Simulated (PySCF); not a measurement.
H₆BNO₂ (SMILES N.OBO), singlet, at the geometry of the source list; PBE0/6-31G in PySCF.

Starting point, a job that works:

Here is a job for PySCF.
```python
from pyscf import gto, scf, dft

mol = gto.M(
    atom='''
B    -0.33400000   -0.16350000    0.49220000
H     0.06360000   -1.18620000    0.98790000
O    -0.07580000    1.03750000    1.20020000
H    -0.05030000    0.90520000    2.14260000
O    -1.57430000   -0.21340000   -0.17210000
H    -1.86020000   -1.10580000   -0.35670000
N     0.82180000    0.10860000   -0.89580000
H     1.46160000   -0.64770000   -1.10090000
H     1.31580000    0.94430000   -0.60640000
H     0.23160000    0.32100000   -1.69120000
''',
    basis='6-31g',
    verbose=4,
)

mf = dft.RKS(mol)
mf.xc = 'pbe0'
mf.kernel()
```

It converges to -233.40758 Eh.

Edit:
```diff
 mf = dft.RKS(mol)
-mf.xc = 'pbe0'
+mf.xc = '0.25*HF + PBE, PBE'
 mf.kernel()
```

Task: What happens when this is run?

Result: The exchange weights add up to more than one. The run ends without an error, but with the wrong result: -240.73454 Eh against -233.40758 Eh for the correct input (-7.33 Eh). Signs: functional in use 0.25*HF + PBE, PBE in place of pbe0.

Edit:
```diff
 mf = dft.RKS(mol)
-mf.xc = 'pbe0'
+mf = mf.define_xc_('0.25*HF + 0.75*PBE, PBE', xctype='GGA')
 mf.kernel()
```

Task: Predict the outcome of the edited job.

Result: The hybrid was given through define_xc_ with an HF term. The run ends without an error, but the exact-exchange term is dropped: -226.16509 Eh against -233.40758 Eh for the correct input.
